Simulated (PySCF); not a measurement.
**From computed data to an observable: chemical shift, span and skew from a shielding tensor**

C₂H₂BF₂N, SMILES FB1C=N[C@H]1F. Atoms are numbered in the order given.

```xyz
8

F      1.9405    -0.0800     0.0038
B      0.7230     0.2821     0.3541
C     -0.1253     1.5467     0.0918
N     -1.1102     0.7733    -0.2755
C     -0.6580    -0.5031     0.3715
F     -0.8046    -1.5937    -0.4314
H     -0.1328     2.6314    -0.0704
H     -1.2346    -0.6527     1.2978
```
Charge 0, spin multiplicity 1.

The structure is a stationary point at r2SCAN-D4/def2-SVP. The structure was generated by enumeration; whether it is a known compound was not checked.

GIAO shieldings from PBE0/pcSseg-1 (PySCF), non-relativistic, no solvent. The symmetric part of the tensor of F6 has the principal values 219.3, 352.9, 438.0 ppm. The same nucleus in CFCl3 has σ = 167.2 ppm at this level (PySCF, at its B3LYP-D3(BJ)/def2-TZVP geometry).

### Question
Work out the isotropic shielding, the ¹⁹F shift against CFCl3, the span and the skew.

### Answer

σ(iso) = (σ11 + σ22 + σ33)/3 = 336.7 ppm. δ = σ(ref) − σ(iso) = 167.2 − (336.7) = -169.5 ppm.
Span Ω = σ33 − σ11 = 218.7 ppm. Skew κ = 3(σ(iso) − σ22)/Ω = -0.22. Tumbling in solution averages the tensor to δ; in a static solid the shielding alone would spread this spin-1/2 line over Ω.
